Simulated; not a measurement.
Values are calculated unless marked as measured or tabulated.
Pa3+, 88 electrons, occupied as [Rn] 5f2.

Code: a radial shooting solver on a logarithmic mesh with Libxc functionals. Model: Dirac Kohn-Sham, Slater X-alpha with alpha = 0.667, spin-unpolarised, spherical densities, point nucleus; open shells are shared between the two j in proportion to 2j + 1.

Energy parts (eV):
part                   energy
total              -742260.20
kinetic             905530.75
electron-nucleus  -1911249.27
Hartree             275573.84
exchange            -12115.53

Orbitals (lengths in bohr, moments of r in powers of bohr; r(90%) holds 90 % of the orbital's charge):
orbital      occ.  eigenvalue (eV)  r(90%)   <1/r>       <r^4>  small-component weight
1s1/2           2        -112729.8  0.0257   120.6   2.075e-07                1.24e-01
2s1/2           2        -20982.70  0.0909   30.39  0.00002833                2.92e-02
2p1/2           2        -20227.23  0.0788   30.28  0.00001627                2.93e-02
2p3/2           4        -16603.44  0.0922   22.50  0.00003019                2.49e-02
3s1/2           2        -5290.385   0.221   11.06    0.001010                1.00e-02
3p1/2           2        -4947.323   0.213   10.96   0.0008583                9.96e-03
3p3/2           4        -4114.939   0.238   8.898    0.001347                8.66e-03
3d3/2           4        -3569.267   0.213   8.804   0.0008554                8.55e-03
3d5/2           6        -3399.378   0.220   8.385   0.0009738                8.22e-03
4s1/2           2        -1351.782   0.467   4.738     0.02067                3.62e-03
4p1/2           2        -1197.980   0.471   4.625     0.02112                3.52e-03
4p3/2           4        -981.9651   0.522   3.913     0.03195                3.01e-03
4d3/2           4        -736.2741   0.531   3.734     0.03380                2.80e-03
4d5/2           6        -696.4463   0.546   3.586     0.03793                2.68e-03
4f5/2           6        -373.5195   0.559   3.315     0.04156                2.34e-03
4f7/2           8        -363.2532   0.567   3.259     0.04397                2.29e-03
5s1/2           2        -313.8316   0.964   2.095      0.3811                1.15e-03
5p1/2           2        -254.6361    1.01   1.981      0.4624                1.06e-03
5p3/2           4        -204.0536    1.13   1.718      0.7085                8.84e-04
5d3/2           4        -117.6626    1.30   1.492       1.242                6.93e-04
5d5/2           6        -110.2252    1.34   1.437       1.412                6.55e-04
6s1/2           2         -66.3067    2.14  0.8834       9.126                2.79e-04
6p1/2           2         -49.2490    2.41  0.7836       14.55                2.24e-04
6p3/2           4         -40.7731    2.72  0.6798       23.58                1.77e-04
5f5/2    0.857143         -23.1769    2.40  0.8932       14.79                2.74e-04
5f7/2     1.14286         -22.4322    2.46  0.8714       16.39                2.62e-04

The highest occupied level is 5f7/2 at -22.432 eV. Summed over all electrons, <r^2> = 52.63 bohr^2, which gives a Langevin (diamagnetic) susceptibility term of -41.7 x 10^-6 cm^3/mol. For comparison, the ionisation energy in NIST's Atomic Spectra Database is 30.9 eV (semi-empirical). In exact Kohn-Sham theory the highest level is minus the ionisation energy, but local and semilocal functionals leave it too shallow, through self-interaction and a potential that decays too fast; potentials with the right tail come closer.

Beside tabulated values, note that spin-unpolarised runs miss the spin-polarisation part of the exchange energy of open shells.

The calculation behind this took 0.23 s on one thread (processor not recorded).
